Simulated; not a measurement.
Results of a calculation; reference values are marked as such.
Pa31+, 60 electrons, occupied as [Kr] 4d10 4f14.

Level of theory: Dirac Kohn-Sham, relativistic LDA (MacDonald-Vosko exchange, VWN5 correlation), spin-unpolarised, spherical densities, finite nucleus; Fermi nuclear charge, rms radius 5.6995 fm (a radial shooting solver on a logarithmic mesh with Libxc functionals).

Energy parts (eV):
| part | energy |
|---|---|
| total | -728311.95 |
| kinetic | 882975.13 |
| electron-nucleus | -1817118.83 |
| Hartree | 215496.15 |
| exchange-correlation | -9664.40 |

Orbitals (lengths in bohr, moments of r in powers of bohr; <r^-3> diverges for s and p1/2):
orbital,occ.,eigenvalue (eV),<r^4>,<r^-3>,small-component weight
1s1/2,2,-112687.5,2.119e-07,-,1.23e-01
2s1/2,2,-21720.29,0.00002882,-,2.90e-02
2p1/2,2,-21002.37,0.00001650,-,2.91e-02
2p3/2,4,-17429.47,0.00003041,33640,2.48e-02
3s1/2,2,-6121.175,0.001018,-,9.98e-03
3p1/2,2,-5789.705,0.0008616,-,9.94e-03
3p3/2,4,-4964.797,0.001344,8341,8.66e-03
3d3/2,4,-4430.395,0.0008480,1490,8.57e-03
3d5/2,6,-4260.353,0.0009644,1155,8.24e-03
4s1/2,2,-2177.651,0.01998,-,3.68e-03
4p1/2,2,-2027.040,0.02016,-,3.59e-03
4p3/2,4,-1807.230,0.02967,2256,3.10e-03
4d3/2,4,-1563.866,0.03009,380.9,2.92e-03
4d5/2,6,-1522.182,0.03337,288.6,2.80e-03
4f5/2,6,-1201.367,0.03143,72.81,2.49e-03
4f7/2,8,-1190.121,0.03291,68.44,2.45e-03

The highest occupied level is 4f7/2 at -1190.1 eV. For comparison, the ionisation energy in NIST's Atomic Spectra Database is 1150 eV (theoretical). In exact Kohn-Sham theory the highest level is minus the ionisation energy, but local and semilocal functionals leave it too shallow, through self-interaction and a potential that decays too fast; potentials with the right tail come closer. The density falls to 0.001 e/bohr^3 at r = 1.14 bohr. The electron density at the nucleus is 5.609e+06 e/bohr^3. Summed over all electrons, <r^2> = 4.913 bohr^2, which gives a Langevin (diamagnetic) susceptibility term of -3.89 x 10^-6 cm^3/mol.

The calculation behind this took 0.11 s (wall time) on one thread (processor not recorded).
